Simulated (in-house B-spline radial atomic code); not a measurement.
## How G0W0 and RPA depend on the start: Cm II (Cm+)

Configuration [Rn] 5f7 7s2, highest spin. Computed with a B-spline radial code for spherical atoms: all electrons, scalar-relativistic (spin-free one-electron X2C), finite nucleus, each spin shell either full or empty, empty states to l = 9 with an (l + 1/2)⁻⁴ tail; G0W0 by contour deformation at full frequency.

Without the two-electron picture change, the correlation of inner shells comes somewhat too large for so heavy an element.

| start | mean-field 7s down (eV) | G0W0 (eV) | QP weight | RPA correlation (Eh) |
| --- | --- | --- | --- | --- |
| Hartree-Fock | -11.809 | -13.089 | 0.954 | -8.3098 |
| PBE0 | -10.782 | -13.241 | 0.915 | -8.7227 |
| HSE06 | -10.473 | ? | ? | ? |
| B3LYP (VWN-RPA) | -10.779 | ? | ? | ? |
| BHandHLYP | -11.349 | -13.202 | 0.933 | -8.5769 |
| CAM-B3LYP | -11.879 | -13.204 | 0.939 | -8.684 |
| LC-wPBE | -12.708 | -13.124 | 0.953 | -8.6833 |
| wB97X | -12.765 | -13.170 | 0.952 | -8.65 |
| r2SCAN0 | -10.772 | -13.232 | 0.923 | -8.6539 |

(1) What G0W0 level, weight and RPA correlation energy follow from the HSE06 start?

(2) What G0W0 level, weight and RPA correlation energy follow from the B3LYP (VWN-RPA) start?

(3) How much of the dependence on the start does G0W0 remove?

## Answers

(1) G0W0 level -13.265 eV, weight 0.900, RPA correlation -8.7402 hartree.

(2) G0W0 level -13.277 eV, weight 0.909, RPA correlation -8.7562 hartree.

(3) The mean-field levels span 2.29 eV and the G0W0 levels 0.188 eV.

Run times: 9 timed runs behind this took 9.5 to 13 s of wall time each (median 12 s), on one thread (processor not recorded).
